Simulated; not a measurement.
Species: Ds. Configuration: [Rn] 5f14 6d9 7s1 (a chosen configuration; the ground configuration is not known).

All-electron calculation, scalar-relativistic Kohn-Sham, SCAN, spin-polarised, spherical densities, finite nucleus; open shells are filled with parallel spins first (spin-orbit coupling, left out, can overturn this in heavy ions); meta-GGA in the generalised Kohn-Sham scheme; Fermi nuclear charge, rms radius 6.05 fm (estimated from 0.836 A^(1/3) + 0.57 fm). Program: a radial shooting solver on a logarithmic mesh with Libxc functionals.

Energy parts (hartree):
part                        energy
total                  -44681.0142
kinetic                 58220.4859
electron-nucleus      -118266.7522
Hartree                 16025.5493
exchange-correlation     -660.2972

Orbitals (lengths in bohr, moments of r in powers of bohr; <r^-3> diverges for s and p1/2; r(max) is where P^2 peaks; r(90%) holds 90 % of the orbital's charge):
\begin{tabular}{lrrrrrr}
orbital & occ. & eigenvalue (hartree) & <r^-3> & r(max) & <r> & r(90%) \\ \hline
1s up & 1 & -6728.586 & - & 0.005533 & 0.01015 & 0.0193 \\
1s down & 1 & -6728.585 & - & 0.005533 & 0.01015 & 0.0193 \\
2s up & 1 & -1358.977 & - & 0.03553 & 0.04260 & 0.0674 \\
2s down & 1 & -1358.976 & - & 0.03553 & 0.04260 & 0.0674 \\
2p up & 3 & -1034.209 & 106500 & 0.03263 & 0.04255 & 0.0700 \\
2p down & 3 & -1034.208 & 106500 & 0.03263 & 0.04255 & 0.0700 \\
3s up & 1 & -362.8283 & - & 0.1025 & 0.1110 & 0.164 \\
3s down & 1 & -362.8278 & - & 0.1025 & 0.1110 & 0.164 \\
3p up & 3 & -275.7477 & 27830 & 0.1104 & 0.1201 & 0.180 \\
3p down & 3 & -275.7472 & 27830 & 0.1104 & 0.1201 & 0.180 \\
3d up & 5 & -220.6143 & 2503 & 0.09155 & 0.1108 & 0.171 \\
3d down & 5 & -220.6133 & 2503 & 0.09155 & 0.1108 & 0.171 \\
4s up & 1 & -102.6764 & - & 0.2274 & 0.2370 & 0.339 \\
4s down & 1 & -102.6750 & - & 0.2274 & 0.2370 & 0.339 \\
4p up & 3 & -74.43726 & 8014 & 0.2528 & 0.2644 & 0.381 \\
4p down & 3 & -74.43612 & 8014 & 0.2528 & 0.2644 & 0.381 \\
4d up & 5 & -53.35349 & 679.0 & 0.2556 & 0.2732 & 0.402 \\
4d down & 5 & -53.35194 & 679.0 & 0.2556 & 0.2732 & 0.402 \\
4f up & 7 & -33.52465 & 158.8 & 0.2162 & 0.2602 & 0.396 \\
4f down & 7 & -33.52295 & 158.8 & 0.2162 & 0.2602 & 0.396 \\
5s up & 1 & -25.94653 & - & 0.4549 & 0.4708 & 0.661 \\
5s down & 1 & -25.94436 & - & 0.4549 & 0.4708 & 0.661 \\
5p up & 3 & -16.65421 & 2234 & 0.5190 & 0.5414 & 0.765 \\
5p down & 3 & -16.65300 & 2234 & 0.5190 & 0.5414 & 0.765 \\
5d up & 5 & -9.03531 & 167.0 & 0.5708 & 0.6124 & 0.882 \\
5d down & 5 & -9.03328 & 167.1 & 0.5709 & 0.6123 & 0.882 \\
5f up & 7 & -2.06038 & 27.33 & 0.6381 & 0.7516 & 1.14 \\
5f down & 7 & -2.05449 & 27.39 & 0.6379 & 0.7506 & 1.14 \\
6s up & 1 & -4.31026 & - & 0.9141 & 0.9792 & 1.38 \\
6s down & 1 & -4.29820 & - & 0.9139 & 0.9787 & 1.38 \\
6p up & 3 & -1.94112 & 404.3 & 1.111 & 1.235 & 1.77 \\
6p down & 3 & -1.92473 & 404.8 & 1.110 & 1.235 & 1.77 \\
6d up & 5 & -0.22741 & 14.45 & 1.496 & 1.943 & 3.03 \\
6d down & 4 & -0.20135 & 14.81 & 1.491 & 1.923 & 2.99 \\
7s up & 1 & -0.31312 & - & 2.246 & 2.659 & 3.91 \\
\end{tabular}

The highest occupied level is 6d down at -5.479 eV. The electron density at the nucleus is 3.361e+07 e/bohr^3 (large components only). Summed over all electrons, <r^2> = 79.19 bohr^2, which gives a Langevin (diamagnetic) susceptibility term of -62.7 x 10^-6 cm^3/mol. Spin moment in Bohr magnetons: 2. The density falls to 0.001 e/bohr^3 at r = 4.42 bohr. The spin density at the nucleus is 1194 e/bohr^3 (1s 3, 2s 1, 3s 3, 4s 5, 5s 7, 6s -29, 7s 1202).

Empty levels of this run are not shown, since the potential may be unsettled where no density lies.

Run time: the calculation behind this took 0.46 s of wall time on one thread (processor not recorded).
